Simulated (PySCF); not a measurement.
Ga(H)(Cl)2(OH2) (Cl2GaH3O), SMILES O.[Cl][GaH][Cl] (of its parts, which are bonded in the computed structure), neutral, multiplicity 1.

Geometry optimised at B3LYP-D3(BJ)/def2-SVP. The structure was generated by enumeration; whether it is a known compound was not checked.

Two levels are set side by side: TDA-PBE/def2-SVPD (PySCF) and TDA-CAM-B3LYP/def2-SVPD (PySCF). Vertical, same geometry. The lowest singlet is HOMO→LUMO 95 % with PBE and HOMO→LUMO 50 %, HOMO→LUMO+1 36 % with the other functional; states are paired by order. Differences are taken from unrounded values.

| quantity | TDA-CAM-B3LYP |
|---|---|
| lowest singlet excitation (eV) | 7.12 |
| lowest triplet excitation (TDA) (eV) | 6.53 |
| first bright state (f over 0.05) (eV) | 7.29 |
| its oscillator strength | 0.13 |

Task: What does TDA-PBE give, and how far is it from TDA-CAM-B3LYP? (An estimate is asked for; the answer gives what the named calculation found.)

Result: 
| quantity | TDA-PBE | TDA-PBE minus TDA-CAM-B3LYP |
|---|---|---|
| lowest singlet excitation (eV) | 5.85 | -1.27 |
| lowest triplet excitation (TDA) (eV) | 5.70 | -0.83 |
| first bright state (f over 0.05) (eV) | 6.37 | -0.92 |
| its oscillator strength | 0.06 | -0.08 |

A lower first singlet is the usual sign of a functional without exact exchange. Differences between two approximate levels are no errors against the true value.

Rough cost on one machine, each run with all the roots and properties that it gave: TDA-CAM-B3LYP against TDA-PBE about 5 times.
